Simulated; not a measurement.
PBE against PBE0 for Ga(Me)(NH2), multiplicity 2. Each level is taken at its own relaxed geometries (where no basis is named, def2-TZVP; DFT functionals carry a dispersion term only where D3 is named).

The structure compared is the lowest at PBE0 among those that both levels reach and that pass the checks made (modes over 15 cm⁻¹, clear bonding, no singlet with degenerate open orbitals and, where defined, T1 under 0.022 for singlets or 0.03 for open shells and <S²> within 0.1 of the pure value). Its geometry at PBE0:

```xyz
8

Ga    -0.3620     0.9411    -0.2998
C      0.0614     0.0590     1.4411
H      0.4153    -0.9584     1.2577
H     -0.8296     0.0266     2.0700
H      0.8331     0.6234     1.9670
N     -0.0947    -0.0299    -1.8311
H     -0.2742     0.3155    -2.7586
H      0.2508    -0.9773    -1.8465
```
Charge 0, spin multiplicity 2.

```csv
quantity,PBE,PBE0,PBE − PBE0
mean C–Ga bond (Å),2.018,1.997,+0.021
mean C–H bond (Å),1.098,1.092,+0.007
mean N–Ga bond (Å),1.853,1.833,+0.020
mean N–H bond (Å),1.017,1.007,+0.009
highest mode (cm⁻¹),3581,3704,-123
harmonic zero-point energy (kcal/mol),36.18,37.48,-1.30
```

The ab initio and DFT runs are unrestricted. Only some starts were tried; other isomers or loose complexes may lie lower. Modes are matched by rank, not by symmetry. 

PBE0 is itself an approximate functional, so these are differences between two approximations. Differences are taken before rounding.
Like structures have the same bonds, angles within 12° and torsions within 30°; open shells and d-metal species must also agree within 0.045 Å and 12 % in the top mode, and such a diatomic may not be both longer by over 0.015 Å and stiffer by over 3 % at one level, to screen out the grossest mismatches of electronic state.
Bonds are judged by distance (1.2 times the sum of covalent radii, 1.32 for bridging hydrogen, 1.5 where pieces are held stiffly; atoms across a flat four-ring of two O, N, S or halogen bridges, and doubly bridged s-block atoms, are not joined).
